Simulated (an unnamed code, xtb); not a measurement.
## Relative energy of two structures of CH3BrSi2

We compare I, a singlet given by its coordinates, with II, `[SiH2]=C[Si]Br`, a singlet. Both are isolated molecules in the gas phase, relaxed with r2SCAN-D4/def2-SVP; the shapes shown needn't be the lowest conformers.

I (Å):

```xyz
7

C     1.3502   -0.7277    0.2551
Br   -0.7214    1.7791   -1.0785
Si    1.0080    1.0140    0.1140
Si    0.7733   -0.7323    1.9211
H     2.0520    2.0692    0.0560
H     1.7228   -1.4975   -0.4221
H     0.5344    1.0489    1.6519
```

Close contacts (Å): C1–Si3 1.78, C1–Si4 1.76, Br2–Si3 2.24, Si3–Si4 2.52, C1–H6 1.09, Si3–H5 1.49, Si3–H7 1.61, Si4–H7 1.82.

II (Å):

| atom | x (Å) | y (Å) | z (Å) |
| --- | --- | --- | --- |
| C | 1.3885 | -0.2419 | 0.1367 |
| Br | -0.2076 | -2.9897 | 0.2196 |
| Si | 1.7677 | 1.4276 | -0.1143 |
| Si | -0.3238 | -0.7692 | -0.3334 |
| H | 0.7595 | 2.3616 | -0.6765 |
| H | 3.0745 | 2.0693 | 0.1909 |
| H | 2.1515 | -0.9145 | 0.5544 |

Problem. Estimate E(II) − E(I) at the level CCSD(T)/def2-SVP + ΔMP2/def2-TZVPP.

Solution. Calculated at CCSD(T)/def2-SVP + ΔMP2/def2-TZVPP: E(II) − E(I) = +43.9 kJ/mol, so structure I lies lower.

Level by level:

```json
{"level": "r2SCAN-D4/def2-SVP", "geometry": "r2SCAN-D4/def2-SVP", "E(II) − E(I) (kJ/mol)": "+41.6", "departure from the last row (kJ/mol)": "−2.3", "job, with rough time for the two": "optimisation, 77 s"}
{"level": "HF/def2-SVP", "geometry": "r2SCAN-D4/def2-SVP", "E(II) − E(I) (kJ/mol)": "+12.4", "departure from the last row (kJ/mol)": "−31.5", "job, with rough time for the two": "part of the CCSD(T) run"}
{"level": "MP2/def2-SVP", "geometry": "r2SCAN-D4/def2-SVP", "E(II) − E(I) (kJ/mol)": "+41.2", "departure from the last row (kJ/mol)": "−2.7", "job, with rough time for the two": "part of the CCSD(T) run"}
{"level": "CCSD(T)/def2-SVP", "geometry": "r2SCAN-D4/def2-SVP", "E(II) − E(I) (kJ/mol)": "+35.0", "departure from the last row (kJ/mol)": "−8.8", "job, with rough time for the two": "single point"}
{"level": "CCSD(T)/def2-SVP + ΔMP2/def2-TZVPP", "geometry": "r2SCAN-D4/def2-SVP", "E(II) − E(I) (kJ/mol)": "+43.9", "departure from the last row (kJ/mol)": "", "job, with rough time for the two": "single point, 83 s"}
```

The levels shown agree on the order. The largest departure from CCSD(T)/def2-SVP + ΔMP2/def2-TZVPP is that of HF/def2-SVP, 31.5 kJ/mol. Levels run at GFN2-xTB geometries aren't shown. The last row adds to CCSD(T) the change of the MP2 difference between the two basis sets, here +8.8 kJ/mol.

With harmonic frequencies from r2SCAN-D4/def2-SVP (ideal gas, rigid rotor, one conformer each, 298.15 K, 1 atm): the zero-point term adds −3.1 kJ/mol; ΔH is +43.0 and ΔG +37.1 kJ/mol.

The correlated steps freeze 20 core orbitals; the filled d shell of Br is correlated, in a basis made for valence electrons. Mirror images aren't counted in ΔG. Codes used: unnamed code; the last row on 1 thread of AMD EPYC (Zen 3) on a shared host.

Timing: 12 timed runs behind this (inputs of 7 atoms) took 0.54 s to 4.4 min of wall time each (median 21 s), on one thread of AMD EPYC (Zen 3). The machines were shared, and the unnamed code was a development build.
